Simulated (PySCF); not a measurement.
# Radial density of Lr⁷²⁺ (lawrencium, charge +72)

B3LYP, [Ar] 3d10 4s2 4p1, 2P determinant. Calculation: PySCF 2.14, in an uncontracted even-tempered set (17 s from 13 bohr⁻², ratio 2.5; 14 p from 17 bohr⁻², ratio 2.5; 7 d from 30 bohr⁻², ratio 2.5; 4 f from 77 bohr⁻², ratio 2.7; 4 g from 110 bohr⁻², ratio 2.7); scalar relativity by spin-free X2C-1e.

```csv
r (bohr),4πr²ρ (e/bohr),4πr²(ρα − ρβ)
0.0149,130.6,0.8702
0.0251,178.5,1.2931
0.0422,192.9,0.2646
0.0710,148.4,1.1102
0.119,165.6,1.1724
0.201,45.20,3.1896
0.338,7.780,3.0360
0.568,0.06515,0.0198
```

Densities and radii are taken from the X2C orbitals without a picture-change correction, which distorts them close to the nucleus.

Spin-orbit coupling, absent here, splits the open shell strongly.
